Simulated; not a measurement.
Reactions of CH5FOSn (`O[CH](F)[SnH3]`).

Calculated with an electronic-structure code (gas phase, PBE0-D4/def2-TZVP geometries, no zero-point term in ΔE). CCSD(T)/CBS adds triple-zeta CCSD(T) − MP2 to the extrapolated MP2 energy (def2 sets, frozen cores). This one scheme is used for every species, atoms too. For atomizations the MP2-based limit and the directly extrapolated one differ by several kJ/mol either way, and by 10 to 25 for some Ge, Se and Sn compounds, so smaller differences from it don't rank the levels. Functionals use def2-TZVPP. No spin–orbit coupling; open shells (•) take unrestricted orbitals. Spin–orbit coupling would lower the free atoms: a little for C, F, O; strongly for Sn. def2 core potentials past Kr. Bonds to Sn are less sure, by a few kJ/mol each and by 10 to 20 or more in all where they break to atoms, as the def2 sets lack core-valence functions. One conformer a species, not always the lowest.

```tsv
reaction	ωB97M-V (kcal/mol)	B2PLYP (kcal/mol)	MP2/CBS(def2) (kcal/mol)
`O[CH](F)[SnH3]` → C• + F• + 5 H• + O• + Sn•	666.7	654.7	674.6
`O[CH](F)[SnH3]` + H₂S → `[SH][SnH3]` + `OCF`	-24.7	-25.7	-26.7
`O[CH](F)[SnH3]` + CH₄ → `C[CH](O)[SnH3]` + H–F	-1.5	-1.1	-7.9
`O[CH](F)[SnH3]` + `BN` → `BNC(O)F` + `[SnH4]`	-4.8	-4.1	-2.2
`O[CH](F)[SnH3]` → `[CH]F` + `[OH][SnH3]`	70.9	69.8	74.8
`O[CH](F)[SnH3]` + NH₃ → `N[CH](F)[SnH3]` + H₂O	-4.6	-4.5	-6.8
`O[CH](F)[SnH3]` + `C[SiH2]N` → `C[SiH2][NH][SnH3]` + `OCF`	-11.5	-11.9	-14.2
`O[CH](F)[SnH3]` + H₂ → `[SnH4]` + `OCF`	-16.2	-17.2	-13.8
`O[CH](F)[SnH3]` + `NC[SiH3]` → `N[CH]([SiH3])[SnH3]` + `OCF`	-5.2	-5.2	-8.1
`O[CH](F)[SnH3]` + `OCO` → `OC[O][SnH3]` + `OCF`	-11.8	-13.4	-13.8
```

(1) Give the CCSD(T)/CBS values in the same order. (An estimate is asked.)

Largest T1 diagnostic: 0.018, for `[CH]F`.

Answers

(1) The calculation gave: 669.6, -25.4, -5.4, -3.0, 69.7, -5.6, -13.3, -15.0, -6.8, -13.2 kcal/mol.

Wall-clock times of runs on species here (2 to 13 atoms): PBE0-D4/def2-TZVPP single point (22 runs), 0.05 to 3.9 s each; wB97M-V/def2-TZVPP single point (22 runs), 0.15 to 17 s each; PBE0-D4/def2-TZVP relaxation (22 runs), 0.15 to 71 s each; PBE0-D4/def2-TZVP vibrational analysis (16 runs), 0.15 s to 3.7 min each. They ran on 2 to 4 threads of various AMD EPYC, Arm Neoverse and Intel Xeon processors (where recorded). Some hosts were shared, so the times are rough. The program was a development build.
